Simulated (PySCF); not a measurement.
Does the structure fit the spectrum?

A compound C7H9N gives the data below (simulated from a calculation) and was assigned the structure `NCc1ccccc1`.

$^{13}$C{$^{1}$H} NMR (computed): δ 171.1 (C), 155.5 (CH), 142.2 (CH), 126.7 (CH), 125.4 (CH), 37.9 (CH2), 20.3 (CH3).

$^{1}$H NMR (300 MHz, computed): δ 8.87 (d, 1H), 7.89 (m, 1H), 7.37 (d, 1H), 7.22 (m, 1H), 2.89 (q, 2H), 1.28 (t, 3H).

- shieldings: GIAO PBE0/pcSseg-1
- GFN2-xTB structure
- code: PySCF 2.14
- no solvent model, relativity neglected, one averaged value for each set of equivalent atoms, single conformer

References, each an isolated molecule treated in the same way: $^{1}$H, $^{13}$C vs TMS.

Q: Compare with the shifts computed for the proposed structure, pairing carbons in order of shift.

A: Structure with atom numbers: `[NH2:1][CH2:2][c:3]1[cH:4][cH:5][cH:6][cH:7][cH:8]1`. Hydrogens are named by the atom that carries them.

```
atom  computed for proposal  given list  difference
  C3                  153.5       171.1       -17.6
  C5                  135.0       155.5       -20.5
  C7                  135.0       142.2        -7.2
  C4                  132.4       126.7        +5.7
  C8                  132.4       125.4        +7.0
  C6                  131.8        37.9       +93.9
  C2                   54.6        20.3       +34.3
```

The rms difference is 39.4 ppm and the largest +93.9 ppm at C6 (aromatic CH). The proposal also would give 5 carbon signals, not 7. The carbon types in order of shift don't match either: C, CH, CH, CH, CH, CH, CH2 for the proposal against C, CH, CH, CH, CH, CH2, CH3 in the data. The proposal doesn't fit.

Q: Which isomer fits?

A: `InChI=1S/C7H9N/c1-2-7-5-3-4-6-8-7/h3-6H,2H2,1H3`.

- Carbon types of the structure: 1 × C, 4 × CH, 1 × CH2, 1 × CH3, which accounts for all hydrogens.
- δC 171.1: substituted aromatic carbon next to a ring nitrogen.
- δC 155.5: aromatic CH next to a ring nitrogen; the adjacent pyridine-type nitrogen withdraws density from it.
- δC 142.2, 126.7, 125.4: aromatic CH.
- δH 8.87: hydrogen on an aromatic CH next to a ring nitrogen; ring current plus the neighbouring ring nitrogen.

This is the structure that produced the data.

Shifts are as computed. Against solution values, carbons near 30 ppm lie about +3 ppm off and those near 130 ppm about +5 ppm. Of 1211 compounds with measured shifts, 218 miss one by over three times the rms of a fit or turn the order of signals round; such compounds aren't used in these exercises. Multiplicities follow the n + 1 count of equivalent neighbours, as no J values were calculated; m marks all less simple cases, F and P coupling included.

Of two timed runs behind this (PBE0/pcSseg-1 NMR shielding; inputs of 17 atoms), the shorter took 26 s of wall time and the longer 38 s, on one thread (processor not recorded).
